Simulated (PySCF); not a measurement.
C2H5BrGaN.
SMILES with atom numbers: `[CH3:1][C:2]#[N+:3][GaH2-:4][Br:5]` (hydrogens: H6, H7, H8 on C1; H9, H10 on Ga4)

Geometry (PBE0-D3(BJ)/def2-SVP, Å), atoms numbered from 1 in this order:
```
atom  x, y, z in Å
C1    -2.192    0.352   -0.150
C2    -0.814   -0.078   -0.080
N3     0.289   -0.404   -0.023
Ga4    2.410   -0.555    0.142
Br5    2.739    1.753    0.452
H6    -2.829   -0.333    0.427
H7    -2.278    1.366    0.268
H8    -2.525    0.364   -1.198
H9     2.526   -1.390    1.461
H10    2.765   -1.051   -1.299
```

All values: PBE0/pcSseg-1 (PySCF, non-relativistic), on one gas-phase PBE0-D3(BJ)/def2-SVP geometry that isn't relaxed in the solvent. The solvent is an IEF-PCM continuum (Bondi radii, 1.10 Å for H, scaled by 1.2). Only the electrostatic response of the medium enters. Spin–orbit coupling is left out although an atom past zinc is present.

```json
{"run": "gas", "E − E(gas) (kcal/mol)": "0.00", "HOMO (eV)": "-6.99", "HOMO–LUMO gap (eV)": "6.09", "dipole (D)": "8.24"}
{"run": "P", "E − E(gas) (kcal/mol)": "-11.54", "HOMO (eV)": "-7.69", "HOMO–LUMO gap (eV)": "7.33", "dipole (D)": "9.82"}
{"run": "Q", "E − E(gas) (kcal/mol)": "-5.05", "HOMO (eV)": "-7.28", "HOMO–LUMO gap (eV)": "6.66", "dipole (D)": "8.94"}
```

Question: The runs were made in cyclohexane and water. Which run belongs to which solvent?

Answer: P = water, Q = cyclohexane. The dielectric constants are 2.017 (cyclohexane), 78.36 (water), and the energy falls further as ε rises. In this model the ground state sees the solvent through ε alone.

Question: How constant is the ratio of the lowering to (ε − 1)/(2ε + 1)?

Answer: 
| solvent | (ε − 1)/(2ε + 1) | E − E(gas) (kcal/mol) | ratio (kcal/mol) | polarisation term (kcal/mol) |
| --- | --- | --- | --- | --- |
| cyclohexane | 0.202 | -5.05 | -25.0 | -5.41 |
| water | 0.490 | -11.54 | -23.5 | -13.39 |

The ratio changes by -5.9 % in size from cyclohexane to water. The polarisation term is half the interaction of the solute with the induced surface charges.

Timing: 3 timed runs behind this (PBE0/pcSseg-1 NMR shielding; inputs of 10 atoms) took 13 to 15 s of wall time each, on one thread of Arm Neoverse V2. The hosts were shared with other jobs.
